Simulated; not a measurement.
Dispersion coefficients C6 (hartree bohr^6) between ground-configuration atoms and ions, from the Casimir-Polder integral (3/pi) of alpha_A(iw) alpha_B(iw). All-electron calculation, non-relativistic Kohn-Sham, exchange-only LDA, spin-polarised, spherical densities, point nucleus; open shells are filled with parallel spins first. Program: a radial shooting solver on a logarithmic mesh with Libxc functionals. Response by self-consistent Sternheimer equations with the Hartree and adiabatic exchange-only LDA kernel. For heavy and open-shell atoms this level of theory can miss by tens of per cent.

| C6 | Cr | Cr+ | Cr2+ | Cr3+ | Cr4+ | Cr5+ | Cr6+ |
|---|---|---|---|---|---|---|---|
| Cr | 617.5 |  |  |  |  |  |  |
| Cr+ | 183.2 | 61.91 |  |  |  |  |  |
| Cr2+ | 74.09 | 28.48 | 14.62 |  |  |  |  |
| Cr3+ | 39.69 | 16.48 | 9.011 | 5.779 |  |  |  |
| Cr4+ | 25.97 | 11.22 | 6.338 | 4.154 | 3.024 |  |  |
| Cr5+ | 19.41 | 8.529 | 4.888 | 3.236 | 2.370 | 1.862 |  |
| Cr6+ | 15.83 | 6.989 | 4.021 | 2.670 | 1.959 | 1.541 | 1.275 |

Static polarisabilities (bohr^3): Cr ([Ar] 3d5 4s1) 73.11, Cr+ ([Ar] 3d5) 16.16, Cr2+ ([Ar] 3d4) 4.854, Cr3+ ([Ar] 3d3) 2.269, Cr4+ ([Ar] 3d2) 1.395, Cr5+ ([Ar] 3d1) 1.017, Cr6+ ([Ar]) 0.8237. The combination rule 2 Ca Cb / ((alpha_b/alpha_a) Ca + (alpha_a/alpha_b) Cb) gives 69.13 for Cr-Cr2+, against 74.09 from the integral.

Cost: 7 timed runs behind this needed 0.71 to 5.4 s of wall time each (median 0.95 s), on one thread (processor not recorded).
